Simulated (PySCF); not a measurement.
siletan-3-ol (C₃H₈OSi), SMILES OC1C[SiH2]C1.

Geometry: TPSSh-D3(BJ)/def2-SVP. The values are those of a single conformer.

Two levels are set side by side: PBE/def2-TZVP (PySCF) and CAM-B3LYP/def2-TZVP (PySCF). Same geometry, gas phase. Differences are taken from unrounded values.

```csv
quantity,CAM-B3LYP
orbital gap (eV),10.28
highest occupied level (eV),-8.96
lowest empty level (eV),1.31
dipole moment (D),1.40
mean polarisability (bohr³),64.4
```

Task: What does PBE give, and how far is it from CAM-B3LYP? (An estimate is asked for; the answer gives what the named calculation found.)

Result: 
```csv
quantity,PBE,PBE minus CAM-B3LYP
orbital gap (eV),5.65,-4.62
highest occupied level (eV),-6.06,2.91
lowest empty level (eV),-0.40,-1.71
dipole moment (D),1.30,-0.10
mean polarisability (bohr³),67.9,3.4
```

Without exact exchange PBE keeps part of each electron's self-repulsion, which lifts occupied levels and narrows the gap. Loosely held outer electrons make PBE densities more polarisable. Differences between two approximate levels are no errors against the true value.

Rough cost on one machine, each run with all the roots and properties that it gave: CAM-B3LYP against PBE within a factor of 2.
